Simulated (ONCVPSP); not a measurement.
Logarithmic derivatives: rhodium (Rh), ONCV

ONCVPSP 4.0.1 input, shortened (lines: element, Z, core and valence counts, functional; n l f; lmax; l rc ep ncon nbas qcut; lloc lpopt rc5 dvloc0; l nproj debl; icmod fcfact rcfact), revPBE, fully relativistic:

```
  Rh 45.00    6    4  -102130      upf
    1    0    2.00
    2    0    2.00
    2    1    6.00
    3    0    2.00
    3    1    6.00
    3    2   10.00
    4    0    2.00
    4    1    6.00
    4    2    8.00
    5    0    1.00
    2
    0    1.50    0.00    4    8   10.00
    1    1.65    0.00    4    7   10.50
    2    1.35    0.00    4    8    8.00
    4    3    1.00    0.00
    0    2    1.30
    1    2    3.60
    2    2    0.40
    2    0.70    0.85
```

Open shells are filled in proportion to 2j + 1.

The phase is arctan(r·R′/R) of the radial function R(r), unwrapped; energies in Ha, scanned from -5 to 5 Ha. A pole is an energy at which the radial function vanishes at the test radius. The pseudo phase is shifted by a multiple of π to meet the all-electron one at the reference energy, and phase errors are pseudo minus all-electron; the curves can meet again beyond the range given. Levels narrower than the energy grid can be missing from the lists of poles.

Problem. For each channel, where are the poles, and over which energies does the pseudopotential scatter like the atom?

Solution.

```csv
channel,radius (bohr),reference energy (Ha),"poles, all-electron","poles, pseudo",unbroken range about the reference energy with phases within 0.05 rad,phase error 1 Ha above the reference energy (rad)
s,1.52,-0.15,-2.35,-2.35,the whole range,-0.000
p3/2,1.67,-1.81,-1.23,-1.23,the whole range,-0.000
p1/2,1.67,-1.95,-1.44,-1.44,the whole range,-0.000
d5/2,1.37,-0.21,2.34,2.34,the whole range,+0.000
d3/2,1.37,-0.22,2.28,2.28,the whole range,+0.000
```

Phases in the s channel:

```tsv
E (Ha)	all-electron	pseudo
-4.96	1.084	1.084
-4.48	0.911	0.911
-4.00	0.429	0.429
-3.52	-0.722	-0.722
-3.04	-1.310	-1.310
-2.56	-1.517	-1.517
-2.08	-1.624	-1.624
-1.60	-1.698	-1.698
-1.12	-1.760	-1.760
-0.64	-1.823	-1.823
-0.16	-1.895	-1.895
0.32	-1.989	-1.989
0.80	-2.124	-2.124
1.28	-2.346	-2.347
1.76	-2.736	-2.737
2.24	-3.314	-3.317
2.72	-3.822	-3.825
3.20	-4.123	-4.126
3.68	-4.295	-4.297
4.16	-4.401	-4.404
4.64	-4.473	-4.476
```

Timing: the ONCVPSP run behind this needed 4.6 s of wall time on one thread (processor not recorded).
